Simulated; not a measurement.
Reactions of Ga$_{2}$H$_{4}$O, SMILES `[OH][GaH][GaH2]`.

Calculated with an electronic-structure code (gas phase, PBE0-D4/def2-TZVP geometries, no zero-point term in ΔE). CCSD(T)/CBS is the MP2 limit (def2-TZVPP, def2-QZVPP) plus CCSD(T) − MP2 in def2-TZVPP, frozen cores. This one scheme is used for every species. Double bonds are as drawn, so ΔE can hold a change between cis and trans. DFT in def2-TZVPP. Elements past krypton have def2 core potentials. For Ga, Ge, Sn outer-core shells are correlated without core-valence functions, which leaves a few kJ/mol of doubt a bond. Scalar relativity is left out up to krypton. One conformer a species, not always the lowest. Close contacts that the SMILES don't draw, and that count in the energies: Ga···O 2.20 Å in `O[Si](O)(O)[O][GaH2]`; Ga···O 2.32 Å in `C[CH](O)[GaH2]`.

```csv
reaction,ωB97X-V (eV)
`[OH][GaH][GaH2]` + `O[Si](O)(O)O` → `O[Si](O)(O)[O][GaH2]` + `[OH][GaH2]`,-0.63
`[OH][GaH][GaH2]` + H–F → `[OH][GaH][F]` + `[GaH3]`,-0.60
`[OH][GaH][GaH2]` + `C/C(O)=C\C=S` → `[OH][GaH][CH]=S` + `C/C(O)=[CH]/[GaH2]`,0.38
`[OH][GaH][GaH2]` + HCl → `[OH][GaH][Cl]` + `[GaH3]`,-0.94
`[OH][GaH][GaH2]` + `NB1CS1` → `[GaH2][NH]B1CS1` + `[OH][GaH2]`,-0.16
`[OH][GaH][GaH2]` + `PP` → `P[PH][GaH2]` + `[OH][GaH2]`,-0.09
`[OH][GaH][GaH2]` + `CC(O)S` → `C[CH](O)[GaH2]` + `[OH][GaH][SH]`,-0.70
`[OH][GaH][GaH2]` + `[CH3][GeH3]` → `[GaH2][CH2][GeH3]` + `[OH][GaH2]`,0.44
`[OH][GaH][GaH2]` + `[CH3][SnH3]` → `[CH3][SnH2][GaH2]` + `[OH][GaH2]`,-0.10
```

Question: Give the CCSD(T)/CBS values in the same order. (Estimate.)

Answer: the program gave: -0.57, -0.42, 0.31, -0.85, -0.17, -0.13, -0.75, 0.43, -0.13 eV.

Largest T1 diagnostic: 0.017, for `C/C(O)=C\C=S`.

Wall times of runs on species here (2 to 12 atoms): PBE0-D4/def2-TZVPP single point (23 runs), 0.15 to 14 s each on 2 to 4 threads, plus one NVIDIA H100 GPU for one of the runs; PBE0-D4/def2-TZVP vibrational analysis (22 runs), 1.2 s to 4.2 min each on 2 to 4 threads, plus one NVIDIA H100 GPU for 3 of the runs. They ran on various AMD EPYC, Arm Neoverse and Intel Xeon processors (where recorded). Some hosts and some GPUs were shared, so the times are rough. The program was a development build.
